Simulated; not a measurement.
Neutral plutonium, configuration [Rn] 5f6 7s2.

All-electron calculation, scalar-relativistic Kohn-Sham, PBEsol, spin-unpolarised, spherical densities, finite nucleus; Fermi nuclear charge, rms radius 5.8948 fm. Program: a radial shooting solver on a logarithmic mesh with Libxc functionals.

Energy parts (eV):
part                       energy
total                  -803880.58
kinetic                 952540.16
electron-nucleus      -2041837.13
Hartree                 298574.26
exchange-correlation    -13157.88

Orbitals (lengths in bohr, moments of r in powers of bohr):
[
 {"orbital": "1s", "occ.": "2", "eigenvalue (eV)": "-122135.6", "<1/r>": "127.4"},
 {"orbital": "2s", "occ.": "2", "eigenvalue (eV)": "-23027.43", "<1/r>": "30.05"},
 {"orbital": "2p", "occ.": "6", "eigenvalue (eV)": "-19002.70", "<1/r>": "24.82"},
 {"orbital": "3s", "occ.": "2", "eigenvalue (eV)": "-5853.613", "<1/r>": "11.06"},
 {"orbital": "3p", "occ.": "6", "eigenvalue (eV)": "-4741.598", "<1/r>": "9.596"},
 {"orbital": "3d", "occ.": "10", "eigenvalue (eV)": "-3804.467", "<1/r>": "8.881"},
 {"orbital": "4s", "occ.": "2", "eigenvalue (eV)": "-1508.641", "<1/r>": "4.835"},
 {"orbital": "4p", "occ.": "6", "eigenvalue (eV)": "-1145.461", "<1/r>": "4.233"},
 {"orbital": "4d", "occ.": "10", "eigenvalue (eV)": "-789.7242", "<1/r>": "3.824"},
 {"orbital": "4f", "occ.": "14", "eigenvalue (eV)": "-416.5988", "<1/r>": "3.483"},
 {"orbital": "5s", "occ.": "2", "eigenvalue (eV)": "-336.6708", "<1/r>": "2.199"},
 {"orbital": "5p", "occ.": "6", "eigenvalue (eV)": "-222.9656", "<1/r>": "1.891"},
 {"orbital": "5d", "occ.": "10", "eigenvalue (eV)": "-105.9628", "<1/r>": "1.573"},
 {"orbital": "6s", "occ.": "2", "eigenvalue (eV)": "-48.9554", "<1/r>": "0.9310"},
 {"orbital": "6p", "occ.": "6", "eigenvalue (eV)": "-22.4292", "<1/r>": "0.7265"},
 {"orbital": "7s", "occ.": "2", "eigenvalue (eV)": "-3.8773", "<1/r>": "0.3033"},
 {"orbital": "5f", "occ.": "6", "eigenvalue (eV)": "-2.0147", "<1/r>": "0.9616"},
 {"orbital": "6d", "occ.": "0", "eigenvalue (eV)": "-1.3478", "<1/r>": "0.3639"},
 {"orbital": "7p", "occ.": "0", "eigenvalue (eV)": "-0.9392", "<1/r>": "0.1955"}
]

The highest occupied level is 5f at -2.015 eV. For comparison, the ionisation energy in NIST's Atomic Spectra Database is 6.026 eV (measured). In exact Kohn-Sham theory the highest level is minus the ionisation energy, but local and semilocal functionals leave it too shallow, through self-interaction and a potential that decays too fast; potentials with the right tail come closer. Summed over all electrons, <r^2> = 97.73 bohr^2, which gives a Langevin (diamagnetic) susceptibility term of -77.4 x 10^-6 cm^3/mol. The density falls to 0.001 e/bohr^3 at r = 5.23 bohr. The electron density at the nucleus is 8.014e+06 e/bohr^3 (large components only).

Run on one thread of a shared host, so times are rough (Intel(R) Xeon(R) Platinum 8375C CPU @ 2.90GHz): 0.19 s of CPU time, 0.19 s wall, 16 iterations on 2440 mesh points.

Beside tabulated values, note that spin-unpolarised runs miss the spin-polarisation part of the exchange energy of open shells, and scalar-relativistic runs lack spin-orbit coupling.
